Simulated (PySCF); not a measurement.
Predicted microwave data (PBE0-D3(BJ)/def2-SVP geometry optimisation, gas phase in PySCF 2.14.0) for one isomer of C5H4F2:

* Rotational constants: A = 3186, B = 2146, C = 1345 MHz
* Dipole components: |μa| = 0.19 D, |μb| = 1.51 D, |μc| = 0.90 D
* Inertial defect: -18.31 u·Å²
* κ: -0.13

Task: Which candidate fits, each taken in the one conformer that was computed?
A. `FC1=C(F)CC=C1`
B. `[CH:1]#[C:2]/[C:3]([F:4])=[CH:5]\[CH2:6][F:7]` with C3–C5–C6–F7 -125°
C. `C1C=C(F)C(=C1)F`
D. `[F:1]/[CH:2]=[C:3](/[F:4])[C:5]1=[CH:6][CH2:7]1` with C2–C3–C5–C6 180°
E. `[CH:1]#[C:2]/[C:3](=[CH:4]/[F:5])[CH2:6][F:7]` with C2–C3–C6–F7 59°
F. `[CH2:1]=[C:2]=[C:3]=[CH:4][CH:5]([F:6])[F:7]` with C3–C4–C5–F6 117°

Result: E. It is C#C/C(=C/F)CF, an asymmetric top, point group C1. The candidates at the same level (rigid rotor, commonest isotopes):

| SMILES | A (MHz) | B (MHz) | C (MHz) | μa (D) | μb (D) | μc (D) | Δ (u·Å²) | point group | rotor |
| --- | --- | --- | --- | --- | --- | --- | --- | --- | --- |
| FC1=CCC=C1F | 3737 | 3144 | 1726 | 2.50 | 0.00 | 0.00 | -3.14 | C2v | asymmetric top |
| FC1=C(F)CC=C1 | 3615 | 3170 | 1707 | 2.35 | 0.57 | 0.00 | -3.16 | Cs | asymmetric top |
| C=C=C=CC(F)F | 8117 | 1075 | 1014 | 2.59 | 0.05 | 0.40 | -34.44 | near Cs | near-prolate asymmetric top |
| C#C/C(F)=C\CF | 3972 | 1658 | 1225 | 0.64 | 1.40 | 1.26 | -19.64 | C1 | asymmetric top |
| F/C=C(/F)C1=CC1 | 3572 | 2422 | 1457 | 0.05 | 0.11 | 0.00 | -3.41 | Cs | asymmetric top |
| C#C/C(=C/F)CF | 3186 | 2146 | 1345 | 0.19 | 1.51 | 0.90 | -18.31 | C1 | asymmetric top |

`FC1=C(F)CC=C1` has B 48 % too high; `C=C=C=CC(F)F` has A 155 % too high; `C#C/C(F)=C\CF` has A 25 % too high; `F/C=C(/F)C1=CC1` has B 13 % too high; `FC1=CCC=C1F` has B 46 % too high. No structure here is proved a minimum.

Time and hardware: 6 timed runs behind this (PBE0-D3(BJ)/def2-SVP geometry optimisation; inputs of 11 atoms) took 29 to 76 s of wall time each (median 42 s), on one thread of various Arm Neoverse processors. The hosts were shared with other jobs, which can slow a run.
